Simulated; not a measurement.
Born–Oppenheimer molecular dynamics of BClHOSi (5 atoms, charge -1, multiplicity 1). It starts from a relaxed structure.

These are results of an electronic-structure code, RKS PBE-D4/def2-SVP, not measurements.

```
ensemble        : NVT, Langevin thermostat
time step       : 1 fs
steps asked     : 300
set temperature : 400 K
friction        : 0.01 /fs
seed            : 152273
```

Frames 20 fs apart, positions in Å, forces in eV/Å.

Velocities at 10.0 fs (Å/ps):

```
O 8.53 -2.12 -4.45
Si -0.47 0.85 4.59
B -0.45 -0.60 -0.55
Cl -2.73 -1.44 0.10
H -14.29 9.36 -16.50
```

```xyz
5
Properties=species:S:1:pos:R:3:forces:R:3 time_fs=10.0 energy_less_start_eV=0.019 T=248
O 0.377 2.209 -0.483 -0.03 -0.17 0.07
Si 0.331 0.743 0.144 -0.07 -0.14 -0.50
B -0.695 -0.894 -0.342 0.16 -0.10 -0.13
Cl -0.295 -2.545 -1.009 -0.04 0.41 0.18
H 0.143 0.616 1.661 -0.03 0.00 0.39
5
Properties=species:S:1:pos:R:3:forces:R:3 time_fs=30.0 energy_less_start_eV=0.048 T=212
O 0.521 2.139 -0.491 -0.05 -0.30 -0.11
Si 0.324 0.736 0.253 0.08 0.01 -0.56
B -0.677 -0.907 -0.289 0.03 0.38 0.06
Cl -0.329 -2.516 -1.012 0.09 0.11 0.08
H -0.006 0.888 1.726 -0.14 -0.20 0.53
5
Properties=species:S:1:pos:R:3:forces:R:3 time_fs=50.0 energy_less_start_eV=0.041 T=225
O 0.636 2.043 -0.439 -0.20 -0.29 0.39
Si 0.301 0.697 0.369 0.29 -0.07 -0.86
B -0.709 -0.876 -0.243 0.02 0.14 -0.12
Cl -0.343 -2.461 -1.001 0.01 -0.03 0.06
H -0.169 0.723 1.811 -0.12 0.25 0.54
5
Properties=species:S:1:pos:R:3:forces:R:3 time_fs=70.0 energy_less_start_eV=0.085 T=330
O 0.731 1.903 -0.395 0.21 -0.05 -0.19
Si 0.320 0.608 0.444 0.10 0.63 -0.19
B -0.781 -0.856 -0.207 -0.08 -0.59 -0.45
Cl -0.389 -2.405 -1.053 -0.09 0.04 0.11
H -0.374 0.939 1.746 -0.14 -0.03 0.72
5
Properties=species:S:1:pos:R:3:forces:R:3 time_fs=90.0 energy_less_start_eV=0.062 T=327
O 0.891 1.755 -0.377 -0.29 -0.18 0.44
Si 0.333 0.556 0.537 0.30 -0.23 -0.69
B -0.810 -0.897 -0.186 0.03 0.73 0.36
Cl -0.449 -2.384 -1.073 0.07 -0.49 -0.22
H -0.104 0.813 1.992 -0.11 0.17 0.10
5
Properties=species:S:1:pos:R:3:forces:R:3 time_fs=110.0 energy_less_start_eV=0.098 T=363
O 1.043 1.599 -0.341 0.04 0.28 -0.20
Si 0.364 0.497 0.580 0.61 0.21 0.32
B -0.807 -0.849 -0.130 -0.30 -0.64 -0.39
Cl -0.449 -2.372 -1.062 -0.14 0.27 0.25
H 0.047 0.943 2.027 -0.21 -0.12 0.01
5
Properties=species:S:1:pos:R:3:forces:R:3 time_fs=130.0 energy_less_start_eV=0.113 T=320
O 1.170 1.443 -0.315 0.31 0.54 -0.15
Si 0.420 0.446 0.659 -0.81 -0.31 0.61
B -0.872 -0.836 -0.176 0.20 0.18 0.14
Cl -0.428 -2.338 -1.039 -0.09 -0.36 -0.16
H -0.352 0.999 1.968 0.39 -0.04 -0.45
5
Properties=species:S:1:pos:R:3:forces:R:3 time_fs=150.0 energy_less_start_eV=0.217 T=288
O 1.287 1.353 -0.231 -0.61 -0.83 0.85
Si 0.427 0.405 0.786 0.19 1.12 -0.77
B -0.937 -0.796 -0.217 0.49 0.07 0.29
Cl -0.409 -2.329 -1.065 -0.16 0.21 0.14
H -0.179 1.253 2.043 0.09 -0.58 -0.51
5
Properties=species:S:1:pos:R:3:forces:R:3 time_fs=170.0 energy_less_start_eV=0.139 T=213
O 1.373 1.242 -0.110 0.60 0.80 -0.32
Si 0.464 0.367 0.831 -0.86 -0.68 0.66
B -0.814 -0.786 -0.190 0.12 -0.20 0.05
Cl -0.418 -2.328 -1.079 -0.13 0.22 0.16
H -0.246 1.007 2.136 0.27 -0.14 -0.56
5
Properties=species:S:1:pos:R:3:forces:R:3 time_fs=190.0 energy_less_start_eV=0.132 T=287
O 1.471 1.264 -0.049 -0.26 0.01 0.33
Si 0.465 0.337 0.797 0.96 0.71 0.44
B -0.668 -0.827 -0.141 -0.69 -0.59 -0.58
Cl -0.461 -2.324 -1.086 -0.08 -0.15 0.01
H -0.211 0.867 2.101 0.08 0.02 -0.20
5
Properties=species:S:1:pos:R:3:forces:R:3 time_fs=210.0 energy_less_start_eV=0.111 T=436
O 1.619 1.298 0.068 0.04 0.01 -0.11
Si 0.550 0.378 0.821 0.47 0.12 0.07
B -0.613 -0.846 -0.106 -0.32 -0.26 -0.64
Cl -0.501 -2.352 -1.089 0.03 0.10 0.32
H -0.302 1.074 1.868 -0.22 0.02 0.36
5
Properties=species:S:1:pos:R:3:forces:R:3 time_fs=230.0 energy_less_start_eV=0.182 T=369
O 1.716 1.374 0.127 0.12 0.11 -0.04
Si 0.642 0.443 0.849 0.01 -1.07 -0.91
B -0.587 -0.833 -0.182 0.37 0.64 0.09
Cl -0.514 -2.404 -1.029 0.09 -0.22 0.10
H -0.451 1.087 1.623 -0.60 0.54 0.77
```

Of the whole run (300 fs, mean temperature of the second half 339 K): The mean temperature of the second half is 15 % below the set value. A run of 0.3 ps of so small a system gives no equilibrium averages. Limits of this set-up: an anion without diffuse functions, the dipole of an ion depends on the origin.

The run took 7.6 min on 1 thread of Arm Neoverse V1, with other jobs on the host, peak memory 0.11 GiB.
